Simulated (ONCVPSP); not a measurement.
**Cr: excitation energies, all-electron against ONCV**

| Quantity | Value |
| --- | --- |
| Element | Cr |
| Generator | ONCVPSP 4.0.1 |
| Type | optimised norm-conserving Vanderbilt (ONCV) |
| Functional | PBE |
| Relativity | scalar-relativistic |
| Frozen core | [Ne] |
| Valence charge | 14 |
| Reference configuration | 3s2 3p6 3d5.5 4s0.5 |
| Partial waves | 3s+4s: rc 1.45 bohr, ncon 4, nbas 7, qcut 9 1/bohr, 2 projectors; 3p: rc 1.45 bohr, ncon 4, nbas 7, qcut 9.9 1/bohr, 1 projector; 3d: rc 2.10 bohr, ncon 4, nbas 9, qcut 6.7 1/bohr, 1 projector |
| Local potential | polynomial inside 1.00 bohr (lpopt 1, dvloc0 2 Ha) |
| Core correction | Teter function, fcfact 1.75, rcfact 1.8 |

Energies are relative to the spin-unpolarised reference configuration 3s2 3p6 3d5.5 4s0.5; without spin polarisation the order of configurations can differ from experiment. Not all tests gave a result: 1 of 4 tests not solved or not reliable.

| valence configuration | charge | ΔE all-electron (eV) | error AE − PS (meV) |
| --- | --- | --- | --- |
| 3s2 3p6 3d5 4s1 | 0 | -0.722 | +9.0 |
| 3s2 3p6 3d5 4s0 | +1 | 6.179 | +0.9 |
| 3s2 3p6 3d5 4s0 4p1 | 0 | 2.399 | +14 |

Levels in the configuration 3s2 3p6 3d5 4s1:

```tsv
level	all-electron (eV)	pseudo (eV)
3s	-73.992	-73.994
3p	-45.443	-45.461
3d	-2.913	-2.905
4s	-4.007	-4.023
```

Cost: the ONCVPSP run behind this took 4.2 s of wall time on one thread (processor not recorded).
